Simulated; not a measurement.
Kinetic energies: the exact non-interacting value of the Kohn-Sham orbitals and orbital-free approximations, as 100 (|E| - |E exact|)/|E exact|, negative where the magnitude is too small. Species: Rg [Rn] 5f14 6d10 7s1; Fr4+ [Hg] 6p3. Calculated with a radial shooting solver on a logarithmic mesh with Libxc functionals: non-relativistic Kohn-Sham, PBE, spin-polarised, spherical densities, point nucleus. Every spin shell is full or empty, so the densities are truly spherical. Functionals are evaluated on that one density, not self-consistently.

| functional | Rg | Fr4+ |
|---|---|---|
| exact (hartree) | 40074.9 | 22471.4 |
| Thomas-Fermi | -4.14 | -4.48 |
| von Weizsacker | -68.31 | -65.58 |
| TF + vW | +27.55 | +29.94 |
| TF + vW/9 | -0.62 | -0.65 |
| TF + vW/5 | +2.20 | +2.41 |
| APBEK | +0.05 | +0.06 |
| revAPBEK | +0.17 | +0.19 |
| Perdew 92 | -0.61 | -0.65 |
| Pearson | -0.74 | -0.80 |
| LKT | +14.08 | +15.44 |
| PG1 | +10.94 | +12.03 |
| DePristo-Kress | -0.20 | -0.18 |

Of two timed runs behind this, the shorter needed 0.31 s of wall time and the longer 0.35 s, on one thread (processor not recorded).
